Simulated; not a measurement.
Initial-state core-level shifts of the dubnium ion Db3+ when its valence configuration changes from [Rn] 5f14 6d2. Calculated with a radial shooting solver on a logarithmic mesh with Libxc functionals: Dirac Kohn-Sham, PBE, spin-unpolarised, spherical densities, finite nucleus; open shells fill j = l - 1/2 first; Fermi nuclear charge, rms radius 5.96 fm (estimated from 0.836 A^(1/3) + 0.57 fm). Shifts are changes of the shell-averaged eigenvalues in eV (positive: less bound); the change of the density at the nucleus, which sets a Mossbauer isomer shift, is in e/bohr^3, on a base of 1.878e+07.

[
 {"valence": "5f13 6d3", "1s": "-6.508", "2s": "-6.880", "4f": "-7.393", "6p": "-3.148", "density at nucleus": "+373"},
 {"valence": "5f14 7s2", "1s": "-4.619", "2s": "-4.866", "4f": "-4.731", "6p": "-4.231", "density at nucleus": "+2060"},
 {"valence": "5f12 6d4", "1s": "-13.184", "2s": "-13.960", "4f": "-15.015", "6p": "-6.210", "density at nucleus": "+767"},
 {"valence": "5f12 6d2 7p2", "1s": "-20.145", "2s": "-21.210", "4f": "-22.131", "6p": "-12.475", "density at nucleus": "+1210"},
 {"valence": "5f13 6d2 7s1", "1s": "-8.869", "2s": "-9.368", "4f": "-9.814", "6p": "-5.292", "density at nucleus": "+1418"},
 {"valence": "5f12.5 6d3.5", "1s": "-9.826", "2s": "-10.396", "4f": "-11.177", "6p": "-4.689", "density at nucleus": "+568"},
 {"valence": "5f13 6d2 7p1", "1s": "-9.883", "2s": "-10.385", "4f": "-10.840", "6p": "-6.248", "density at nucleus": "+568"},
 {"valence": "5f12 6d2 7s2", "1s": "-18.181", "2s": "-19.234", "4f": "-20.133", "6p": "-10.636", "density at nucleus": "+3051"},
 {"valence": "5f14 6d1 7p1", "1s": "-3.297", "2s": "-3.418", "4f": "-3.363", "6p": "-3.066", "density at nucleus": "+182"}
]

Timing: 10 timed runs behind this took 0.22 to 0.23 s of wall time each (median 0.22 s), on one thread (processor not recorded).
